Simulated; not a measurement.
Consider the germylene formation by 1,1-elimination: `F[CH]([SiH3])[GeH3]` → `FC[SiH3]` + `[GeH2]`.

Calculated with an electronic-structure code (gas phase, PBE0-D4/def2-TZVP geometries, no zero-point term in ΔE). CCSD(T)/CBS is the MP2 limit (def2-TZVPP, def2-QZVPP) plus CCSD(T) − MP2 in def2-TZVPP, frozen cores. Functionals use def2-TZVPP. B3LYP here is the variant with VWN-RPA as its local correlation; programs differ in this. For Ge outer-core shells are correlated without core-valence functions, which leaves a few kJ/mol of doubt a bond. Scalar relativity is left out up to krypton.

`F[CH]([SiH3])[GeH3]`:

Z-matrix (Å, degrees):
```
C
Si 1 1.891
Ge 1 1.981 2 114.3
F 1 1.403 2 109.4 3 121.8
H 1 1.097 2 109.5 3 -120.7
H 2 1.487 1 107.6 3 61.3
H 2 1.485 1 110.5 3 -178.9
H 2 1.485 1 109.8 3 -57.8
H 3 1.535 1 109.5 2 56.5
H 3 1.535 1 109.0 2 176.9
H 3 1.538 1 108.6 2 -63.3
```

`FC[SiH3]`:

Z-matrix (Å, degrees):
```
C
Si 1 1.895
F 1 1.391 2 110.4
H 1 1.095 2 111.2 3 120.0
H 1 1.095 2 111.2 3 -120.0
H 2 1.484 1 110.0 3 60.5
H 2 1.484 1 110.0 3 -60.5
H 2 1.488 1 107.8 3 180.0
```

`[GeH2]`:

Z-matrix (Å, degrees):
```
Ge
H 1 1.595
H 1 1.594 2 90.6
```

| level | ΔE (kcal/mol) |
| --- | --- |
| r2SCAN-D4 | 38.4 |
| B3LYP-D4 | 31.3 |
| PBE0 | 34.7 |
| HF/CBS(def2) | 25.7 |

Q: What does CCSD(T)/CBS give? (An estimate is asked.)

A: The calculation gave: +35.8 kcal/mol. The listed levels differ from it by 2.6, -4.5, -1.1, -10.1 kcal/mol.

Largest T1 diagnostic among the species: 0.012.

The D4 term adds +3.6 kcal/mol with B3LYP and +1.9 kcal/mol with PBE0; it sums over pairs of atoms, weighted by their polarisabilities, and B3LYP, whose exchange is more repulsive, gets the larger term. In def2-TZVPP, CCSD(T) changes the Hartree–Fock value by +10.4 kcal/mol (the triples alone add +1.6 kcal/mol) and MP2 changes it by +14.1 kcal/mol. From PBE to PBE0 (25 % exact exchange), in def2-TZVPP and without D4, ΔE moves by +1.8 kcal/mol.

CCSD(T)/CBS has its own doubt, a few kJ/mol and more with outer-core shells, so smaller differences from it don't rank the levels.

Wall times of runs on species here (3 to 11 atoms): PBE0-D4/def2-TZVPP single point (3 runs), 0.55 to 3.6 s each on 2 to 4 threads; B3LYP-D4/def2-TZVPP single point (3 runs), 0.7 to 5.5 s each on 2 to 4 threads; CCSD(T)/def2-QZVPP single point, 6.5 s on 2 threads; PBE0-D4/def2-TZVP relaxation (3 runs), 2.7 to 24 s each on 2 to 4 threads; CCSD(T)/def2-TZVPP single point (3 runs), 1.2 s to 3.6 min each on 2 to 4 threads; PBE0-D4/def2-TZVP vibrational analysis (2 runs), 3 to 55 s each on 2 threads. They ran on Arm Neoverse V1 or Arm Neoverse V2 (where recorded). Some hosts were shared with other jobs. The program was a development build.
